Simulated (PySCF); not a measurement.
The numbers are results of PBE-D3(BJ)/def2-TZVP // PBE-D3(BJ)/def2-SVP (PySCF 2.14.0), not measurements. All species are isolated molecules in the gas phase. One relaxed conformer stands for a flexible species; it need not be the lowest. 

Reference species: [Ta(F)4(OH)] (neutral, multiplicity 1).

The coordination number is 5 and the charge on the central atom (Mulliken) comes out as 1.53 e. The HOMO–LUMO gap is 6.03 eV.

Changed species: [Ta(F)4(CH3)] (Y = CH3; the reference has Y = OH).

### Question
Predict the effect on the coordination number, charge on the central atom (Mulliken) and HOMO–LUMO gap.

### Answer
the coordination number hardly moves; the charge on the central atom (Mulliken) falls by 0.15 e, to 1.38 e; the HOMO–LUMO gap decreases by 1.13 eV, to 4.90 eV.
